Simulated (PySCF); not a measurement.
Cl6Ga2, singlet, geometry from GFN2-xTB (such geometries of metal compounds can be far from the true shape); SVWN5/6-31G (PySCF).

Input for PySCF:
```python
from pyscf import gto, scf, dft

mol = gto.Mole()
mol.atom = '''
    Ga    1.623644    0.000118    0.002171
    Ga   -1.623644   -0.000118   -0.002171
    Cl   -0.000124    1.641645    0.003067
    Cl    2.576549   -0.003268    1.853255
    Cl    2.581495    0.003644   -1.846358
    Cl    0.000124   -1.641645   -0.003067
    Cl   -2.581495   -0.003644    1.846358
    Cl   -2.576549    0.003268   -1.853255
'''
mol.basis = '6-31g'
mol.charge = 0
mol.spin = 0
mol.verbose = 4
mol.build()

mf = dft.RKS(mol)
mf.xc = 'lda,vwn'
mf.kernel()
mf.analyze()
```

What the program printed (banner, timings and long lists left out):

```
PySCF version 2.14.0

[INPUT] verbose = 4
[INPUT] num. atoms = 8
[INPUT] num. electrons = 164
[INPUT] charge = 0
[INPUT] spin (= nelec alpha-beta = 2S) = 0
[INPUT] symmetry False subgroup None
[INPUT] Mole.unit = angstrom
[INPUT] Symbol           X                Y                Z      unit          X                Y                Z       unit  Magmom
[INPUT]  1 Ga     1.623644000000   0.000118000000   0.002171000000 AA    3.068242483793   0.000222987683   0.004102595416 Bohr   0.0
[INPUT]  2 Ga    -1.623644000000  -0.000118000000  -0.002171000000 AA   -3.068242483793  -0.000222987683  -0.004102595416 Bohr   0.0
[INPUT]  3 Cl    -0.000124000000   1.641645000000   0.003067000000 AA   -0.000234326039   3.102259443762   0.005795790024 Bohr   0.0
[INPUT]  4 Cl     2.576549000000  -0.003268000000   1.853255000000 AA    4.868971956522  -0.006175624975   3.502144388981 Bohr   0.0
[INPUT]  5 Cl     2.581495000000   0.003644000000  -1.846358000000 AA    4.878318541934   0.006886161998  -3.489110947900 Bohr   0.0
[INPUT]  6 Cl     0.000124000000  -1.641645000000  -0.003067000000 AA    0.000234326039  -3.102259443762  -0.005795790024 Bohr   0.0
[INPUT]  7 Cl    -2.581495000000  -0.003644000000   1.846358000000 AA   -4.878318541934  -0.006886161998   3.489110947900 Bohr   0.0
[INPUT]  8 Cl    -2.576549000000   0.003268000000  -1.853255000000 AA   -4.868971956522   0.006175624975  -3.502144388981 Bohr   0.0

nuclear repulsion = 1997.5902271877
number of shells = 64
number of NR pGTOs = 456
number of NR cGTOs = 132
basis = 6-31g
ecp = {}

******** <class 'pyscf.dft.rks.RKS'> ********
method = RKS
initial guess = minao
damping factor = 0
level_shift factor = 0
DIIS = <class 'pyscf.scf.diis.CDIIS'>
diis_start_cycle = 1
diis_space = 8
diis_damp = 0
SCF conv_tol = 1e-09
SCF conv_tol_grad = None
SCF max_cycles = 50
direct_scf = True
direct_scf_tol = 1e-13
XC library pyscf.dft.libxc version 7.1.2
    S. Lehtola, C. Steigemann, M. J. T. Oliveira, and M. A. L. Marques,  SoftwareX 7, 1–5 (2018)
XC functionals = lda,vwn
    P. A. M. Dirac,  Math. Proc. Cambridge Philos. Soc. 26, 376 (1930)
    F. Bloch,  Z. Phys. 57, 545 (1929)
    S. H. Vosko, L. Wilk, and M. Nusair,  Can. J. Phys. 58, 1200 (1980)
radial grids:
    Treutler-Ahlrichs [JCP 102, 346 (1995); DOI:10.1063/1.469408] (M4) radial grids

becke partition: Becke, JCP 88, 2547 (1988); DOI:10.1063/1.454033
pruning grids: <function nwchem_prune>
grids dens level: 3
symmetrized grids: False
atomic radii adjust function: <function treutler_atomic_radii_adjust>
small_rho_cutoff = 0
Set gradient conv threshold to 3.16228e-05
Initial guess from minao.
tot grids = 155088
init E= -6595.427035815
  HOMO = -0.35197355385587  LUMO = -0.110775250369133  gap/eV = 6.56334
cycle= 1 E= -6595.27626927133  delta_E= 0.151  |g|= 0.649  |ddm|= 3.79
  HOMO = -0.276082202226184  LUMO = -0.160552087301319  gap/eV = 3.14373
cycle= 2 E= -6594.9029096217  delta_E= 0.373  |g|= 1.34  |ddm|= 3.88
  HOMO = -0.312978815294313  LUMO = -0.130347101414936  gap/eV = 4.96966
cycle= 3 E= -6595.42007676004  delta_E= -0.517  |g|= 0.152  |ddm|= 2.55
  HOMO = -0.312228800760756  LUMO = -0.134197780214324  gap/eV = 4.84447
cycle= 4 E= -6595.42734619353  delta_E= -0.00727  |g|= 0.0498  |ddm|= 0.314
  HOMO = -0.314531441028114  LUMO = -0.133806768514007  gap/eV = 4.91777
cycle= 5 E= -6595.42815777156  delta_E= -0.000812  |g|= 0.0122  |ddm|= 0.0843
  HOMO = -0.313992232469483  LUMO = -0.133443183739127  gap/eV = 4.91299
cycle= 6 E= -6595.4281730164  delta_E= -1.52e-05  |g|= 0.00171  |ddm|= 0.00941
  HOMO = -0.31401726910754  LUMO = -0.133310070418323  gap/eV = 4.91729
cycle= 7 E= -6595.42817430747  delta_E= -1.29e-06  |g|= 0.000118  |ddm|= 0.00445
  HOMO = -0.314039575713623  LUMO = -0.133336458762128  gap/eV = 4.91718
cycle= 8 E= -6595.4281743122  delta_E= -4.73e-09  |g|= 3.22e-05  |ddm|= 0.000352
  HOMO = -0.314037342583048  LUMO = -0.13333268803005  gap/eV = 4.91722
cycle= 9 E= -6595.42817431268  delta_E= -4.84e-10  |g|= 1.42e-06  |ddm|= 8.49e-05
  HOMO = -0.314037464887946  LUMO = -0.133332698747825  gap/eV = 4.91723
Extra cycle  E= -6595.4281743127  delta_E= -1.09e-11  |g|= 2.14e-06  |ddm|= 6.4e-06
converged SCF energy = -6595.4281743127
**** SCF Summaries ****
Total Energy =                       -6595.428174312695774
Nuclear Repulsion Energy =            1997.590227187698019
One-electron Energy =               -13163.090139802086924
Two-electron Energy =                 4570.071738301691767
Two-electron Coulomb Energy =         4875.095257222213149
DFT Exchange-Correlation Energy =     -305.023518920521667
HOMO-LUMO gap [eV] =                     4.917227147092660
**** MO energy ****
MO #1   energy= -370.244190014413  occ= 2
MO #2   energy= -370.244173176615  occ= 2
MO #3   energy= -100.36604356667   occ= 2
MO #4   energy= -100.366014796892  occ= 2
MO #5   energy= -100.321514415773  occ= 2
MO #6   energy= -100.321500605445  occ= 2
MO #7   energy= -100.321500305486  occ= 2
MO #8   energy= -100.321495320001  occ= 2
MO #9   energy= -45.3142896169553  occ= 2
MO #10  energy= -45.3142534330645  occ= 2
MO #11  energy= -40.2159795844375  occ= 2
MO #12  energy= -40.2159768498293  occ= 2
MO #13  energy= -40.2155598558744  occ= 2
MO #14  energy= -40.2155584352292  occ= 2
MO #15  energy= -40.2146080388028  occ= 2
MO #16  energy= -40.2146049689757  occ= 2
MO #17  energy= -9.21299447972074  occ= 2
MO #18  energy= -9.21289769185505  occ= 2
MO #19  energy= -9.16856912509701  occ= 2
MO #20  energy= -9.16851941140755  occ= 2
MO #21  energy= -9.16851758280951  occ= 2
MO #22  energy= -9.16850285273236  occ= 2
MO #23  energy= -7.06887151582143  occ= 2
MO #24  energy= -7.06883718003614  occ= 2
MO #25  energy= -7.06729068941388  occ= 2
MO #26  energy= -7.06726558344384  occ= 2
MO #27  energy= -7.06136285105576  occ= 2
MO #28  energy= -7.06131695190625  occ= 2
MO #29  energy= -7.02757563492309  occ= 2
MO #30  energy= -7.02756516623458  occ= 2
MO #31  energy= -7.02755162816288  occ= 2
MO #32  energy= -7.02755022025515  occ= 2
MO #33  energy= -7.01842740277652  occ= 2
MO #34  energy= -7.01842605886041  occ= 2
MO #35  energy= -7.01838978983189  occ= 2
MO #36  energy= -7.01838167508989  occ= 2
MO #37  energy= -7.01814204664506  occ= 2
MO #38  energy= -7.01814146236232  occ= 2
MO #39  energy= -7.01811218826446  occ= 2
MO #40  energy= -7.01809973826124  occ= 2
MO #41  energy= -5.31499878375925  occ= 2
MO #42  energy= -5.31499104050725  occ= 2
MO #43  energy= -3.65991052372518  occ= 2
MO #44  energy= -3.65990768670428  occ= 2
MO #45  energy= -3.65949442403239  occ= 2
MO #46  energy= -3.65948749004516  occ= 2
MO #47  energy= -3.65840957876284  occ= 2
MO #48  energy= -3.6583989932733   occ= 2
MO #49  energy= -0.857363149175268 occ= 2
MO #50  energy= -0.843653743186699 occ= 2
MO #51  energy= -0.829773609521231 occ= 2
MO #52  energy= -0.829528890379971 occ= 2
MO #53  energy= -0.822088278347229 occ= 2
MO #54  energy= -0.821930841128917 occ= 2
MO #55  energy= -0.79396058375293  occ= 2
MO #56  energy= -0.790643278853192 occ= 2
MO #57  energy= -0.790612624348983 occ= 2
MO #58  energy= -0.790453892770734 occ= 2
MO #59  energy= -0.789541276552941 occ= 2
MO #60  energy= -0.773085122756354 occ= 2
MO #61  energy= -0.76523774277151  occ= 2
MO #62  energy= -0.757139204185969 occ= 2
MO #63  energy= -0.755703317848764 occ= 2
MO #64  energy= -0.755568282004052 occ= 2
MO #65  energy= -0.507870605696174 occ= 2
MO #66  energy= -0.489075490666139 occ= 2
MO #67  energy= -0.434700584161597 occ= 2
MO #68  energy= -0.415958141449494 occ= 2
MO #69  energy= -0.411774616782332 occ= 2
MO #70  energy= -0.390074182048187 occ= 2
MO #71  energy= -0.385998276647838 occ= 2
MO #72  energy= -0.375303572204063 occ= 2
MO #73  energy= -0.361366938388489 occ= 2
MO #74  energy= -0.349745399102157 occ= 2
MO #75  energy= -0.335106165119352 occ= 2
MO #76  energy= -0.328121359144613 occ= 2
MO #77  energy= -0.325180582344909 occ= 2
MO #78  energy= -0.322895790386025 occ= 2
MO #79  energy= -0.32026196880818  occ= 2
MO #80  energy= -0.316219174866336 occ= 2
MO #81  energy= -0.315782337802241 occ= 2
MO #82  energy= -0.314037464887946 occ= 2
MO #83  energy= -0.133332698747825 occ= 0
MO #84  energy= -0.121984801992727 occ= 0
MO #85  energy= -0.0757063322083877 occ= 0
MO #86  energy= -0.0304444694052441 occ= 0
MO #87  energy= -0.0211841179826022 occ= 0
MO #88  energy= -0.0147061637370998 occ= 0
MO #89  energy= 0.00252334115904018 occ= 0
MO #90  energy= 0.0203411904290078 occ= 0
 ** Mulliken pop on meta-lowdin orthogonal AOs  **
 ** Mulliken pop  **
 ** Mulliken atomic charges  **
charge of    0Ga =      0.42801
charge of    1Ga =      0.42801
charge of    2Cl =     -0.08744
charge of    3Cl =     -0.17029
charge of    4Cl =     -0.17029
charge of    5Cl =     -0.08744
charge of    6Cl =     -0.17029
charge of    7Cl =     -0.17029
Dipole moment(X, Y, Z, Debye): -0.00000, -0.00000, -0.00000
```
